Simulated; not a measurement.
Results of a calculation; reference values are marked as such.
All-electron atom: Tc+ in [Kr] 4d4.75 5s1 5p0.25 (fractional occupations, a model configuration).

Level of theory: scalar-relativistic Kohn-Sham, exchange-only r2SCAN, spin-polarised, spherical densities, finite nucleus; open shells are filled with parallel spins first (spin-orbit coupling, left out, can overturn this in heavy ions); meta-GGA in the generalised Kohn-Sham scheme; Fermi nuclear charge, rms radius 4.4112 fm (a radial shooting solver on a logarithmic mesh with Libxc functionals).

Energy parts (eV):
| part | energy |
|---|---|
| total | -116570.419 |
| kinetic | 120424.222 |
| electron-nucleus | -280680.525 |
| Hartree | 47129.028 |
| exchange | -3443.144 |

Orbitals (lengths in bohr, moments of r in powers of bohr; <r^-3> diverges for s and p1/2; r(90%) holds 90 % of the orbital's charge):
| orbital | occ. | eigenvalue (eV) | r(90%) | <r^2> | <1/r> | <r^-3> |
|---|---|---|---|---|---|---|
| 1s down | 1 | -20921.83 | 0.0614 | 0.001587 | 44.70 | - |
| 1s up | 1 | -20921.82 | 0.0614 | 0.001587 | 44.70 | - |
| 2s up | 1 | -3004.879 | 0.231 | 0.02635 | 10.10 | - |
| 2s down | 1 | -3003.963 | 0.231 | 0.02635 | 10.10 | - |
| 2p up | 3 | -2687.249 | 0.212 | 0.02077 | 9.793 | 2769 |
| 2p down | 3 | -2686.582 | 0.212 | 0.02077 | 9.794 | 2770 |
| 3s up | 1 | -535.5828 | 0.611 | 0.1965 | 3.493 | - |
| 3s down | 1 | -535.2553 | 0.611 | 0.1965 | 3.491 | - |
| 3p up | 3 | -430.2084 | 0.627 | 0.2009 | 3.318 | 470.1 |
| 3p down | 3 | -429.7813 | 0.627 | 0.2009 | 3.316 | 469.3 |
| 3d up | 5 | -260.2883 | 0.636 | 0.1912 | 3.080 | 62.57 |
| 3d down | 5 | -259.4970 | 0.635 | 0.1909 | 3.080 | 62.50 |
| 4s up | 1 | -85.2771 | 1.55 | 1.289 | 1.273 | - |
| 4s down | 1 | -80.5816 | 1.53 | 1.262 | 1.291 | - |
| 4p up | 3 | -56.4832 | 1.74 | 1.592 | 1.136 | 67.50 |
| 4p down | 3 | -51.2664 | 1.72 | 1.544 | 1.157 | 70.59 |
| 4d up | 4.75 | -16.0227 | 2.61 | 3.251 | 0.8126 | 5.058 |
| 5s up | 1 | -12.4711 | 4.32 | 9.918 | 0.4333 | - |
| 4d down | 0 | -9.5960 | 2.61 | 3.231 | 0.8356 | 5.496 |
| 5p up | 0.25 | -7.2756 | 5.37 | 15.05 | 0.3498 | 6.336 |

The highest occupied level is 5p up at -7.276 eV. The configuration is held as typed, so some empty levels lie below it. Summed over all electrons, <r^2> = 44.77 bohr^2, which gives a Langevin (diamagnetic) susceptibility term of -35.5 x 10^-6 cm^3/mol. The spin density at the nucleus is 12.50 e/bohr^3 (1s 0.18, 2s -1.71, 3s 1.45, 4s -5.21, 5s 17.78). The density falls to 0.001 e/bohr^3 at r = 4.31 bohr.

Run time: the run behind this took 0.16 s of wall time on one thread (processor not recorded).
